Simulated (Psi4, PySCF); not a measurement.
C3H12AlNO (SMILES CN(C)C.[OH][AlH2]), singlet, at a GFN2-xTB geometry (such geometries of metal compounds can be far from the true shape), atoms displaced at random by about 0.03 Å a coordinate. Base run: PySCF with HF/STO-3G, gradient.

Input for PySCF:
```python
from pyscf import gto, scf

mol = gto.Mole()
mol.atom = '''
    Al   -1.257413    0.119828    0.577985
    H    -1.602778   -1.269994    0.974664
    H    -2.047280    0.843362   -0.549755
    O    -0.780152    1.205380    1.831149
    H    -0.499042    1.736613    2.496302
    C     1.358897   -0.991463    0.407335
    N     0.449155   -0.219952   -0.473731
    C     1.047432    0.979284   -1.068434
    C     0.088995   -1.209133   -1.569930
    H     2.268846   -1.322446   -0.208523
    H     0.940470   -1.782810    0.814522
    H     1.773937   -0.285833    1.172246
    H     0.225869    1.480327   -1.561825
    H     1.924288    0.747215   -1.718097
    H     1.385874    1.617668   -0.207988
    H     0.883047   -1.409006   -2.242401
    H    -0.402109   -2.018559   -1.177151
    H    -0.694531   -0.629754   -2.182161
'''
mol.basis = 'sto-3g'
mol.charge = 0
mol.spin = 0
mol.verbose = 4
mol.build()

mf = scf.RHF(mol)
mf.kernel()
g = mf.nuc_grad_method()
grad = g.kernel()
```

Programs used: Psi4, PySCF; a row that names a program was run with it.

The coordinate followed is y of atom 7.

Variants of this job, named by their change:

| change | dE/dx (Eh/bohr) | net force (Eh/bohr) |
|---|---|---|
| base | 0.066627 | 0.000000 |
| density fitting = on; auxbasis_response = off | 0.066566 | 0.001566 |
| finite difference step (bohr) = 0.2; conv_tol = 1e-11 | 0.067945 | - |
| finite difference step (bohr) = 1e-3; conv_tol = 1e-11 | 0.066627 | - |
| finite difference step (bohr) = 0.01; conv_tol = 1e-11 | 0.066630 | - |
| code = psi4 | 0.066628 | 0.000000 |
| finite difference step (bohr) = 1e-5; conv_tol = 1e-11 | 0.066627 | - |
| conv_tol = 1e-6 | 0.066623 | 0.000000 |
| finite difference step (bohr) = 1e-4; conv_tol = 1e-11 | 0.066627 | - |
| finite difference step (bohr) = 0.05; conv_tol = 1e-11 | 0.066708 | - |
| density fitting = on | 0.066627 | 0.000000 |
| conv_tol = 1e-4 | 0.066587 | 0.000000 |

The net force is zero for an exact gradient.
